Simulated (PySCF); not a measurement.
CH8GaP, neutral, multiplicity 1. Atoms are numbered in the order given.

```xyz
11

Ga    -0.4789    -0.6326     0.0000
H     -1.2921    -0.5672     1.3494
H     -1.2921    -0.5672    -1.3494
C      1.3090    -1.4928     0.0000
H      1.1737    -2.5879     0.0000
H      1.8995    -1.2396    -0.8950
H      1.8995    -1.2396     0.8950
P      0.2237     1.8192     0.0000
H      1.0104     2.3252     1.0691
H      1.0104     2.3252    -1.0691
H     -0.7735     2.8298     0.0000
```

Geometry: r2SCAN-D4/def2-SVP. The structure was generated by enumeration; whether it is a known compound was not checked.

The numbers are results of B3LYP/def2-TZVP (PySCF), not measurements.

Isolated molecule, no solvent.

Estimate the frontier levels, gap, dipole moment and polarisability. (Estimate from the structure and the level; the computed values follow.)


highest occupied level: -7.22 eV
lowest empty level: -0.38 eV
orbital gap: 6.84 eV
dipole moment: 3.59 D
quadrupole, principal values (traceless, Buckingham form, about the centre of nuclear charge): -4.78, -3.63, 8.40 D·Å
mean static polarisability: 74.1 bohr³ (10.97 Å³)
polarisability, principal values: 64.7, 71.8, 85.6 bohr³
